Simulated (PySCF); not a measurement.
Two-component Hartree-Fock for Am⁵¹⁺ (americium, charge +51)

Start: [Kr] 4d8; 4d3/2 filled at m_j = -3/2, -1/2, +1/2, +3/2; 4d5/2 filled at m_j = -1/2, +1/2, +3/2, +5/2. Calculated with PySCF 2.14 in an even-tempered Gaussian basis (16 s from 7.7 bohr⁻², ratio 2.8; 14 p from 10 bohr⁻², ratio 2.8; 9 d from 10 bohr⁻², ratio 2.8; 3 f from 42 bohr⁻², ratio 3): generalised Hartree-Fock with the X2C-1e Hamiltonian and a Gaussian nucleus; one run each with spin-orbit coupling (SO) switched off, then screened by Boettger's factors.

```csv
spinor shell,electrons,"ε, spin-free (eV)","ε, screened SO (eV)",weight of nominal j (screened SO),"rms radius, screened SO (bohr)"
1s1/2,2,-128354.3,-128256.0,1.000,0.0145
2s1/2,2,-26553.2,-26521.0,1.000,0.0590
2p1/2,2,-22335.2,-25671.7,1.000,0.0492
2p3/2,4,-22335.2,-21175.8,1.000,0.0592
3s1/2,2,-8715.3,-8704.0,1.000,0.149
3p1/2,2,-7528.9,-8322.2,1.000,0.142
3p3/2,4,-7528.9,-7242.3,1.000,0.161
3d3/2,4,-6535.4,-6662.3,1.000,0.139
3d5/2,6,-6535.4,-6443.1,1.000,0.143
4s1/2,2,-3874.1,-3870.0,1.000,0.309
4p1/2,2,-3440.7,-3702.2,1.000,0.306
4p3/2,4,-3440.7,-3344.2,1.000,0.342
4d3/2,4,-3055.9,-3095.1,0.998,0.323
4d5/2,4,-3055.9,-3026.0,0.999,0.332
```

| quantity | spin-free | screened SO |
| --- | --- | --- |
| E (hartree) | -28513.07473 | -28621.23937 |
| M_J | 4 | 4 |
| ⟨J²⟩ | 20.000 | 20.001 |
| ⟨L²⟩ | 12.000 | 13.535 |
| ⟨S²⟩ | 2.000 | 1.956 |

Each row is a mean over spinors that exchange with the open shell spreads.

Breit and QED terms are absent; they matter most for the inner s and p1/2 levels.

Densities and radii are taken from the X2C orbitals without a picture-change correction, which distorts them close to the nucleus.

Without spin-orbit coupling the j labels of p, d and f shells carry no meaning; the spin-free column gives the mean over the occupied spinors of each nl shell.

Timing: of two timed runs behind this, the shorter took 7.7 s of wall time and the longer 17 s, on one thread of Arm Neoverse V1. The hosts were shared with other jobs. Work shared with other runs, such as the integrals, isn't counted.
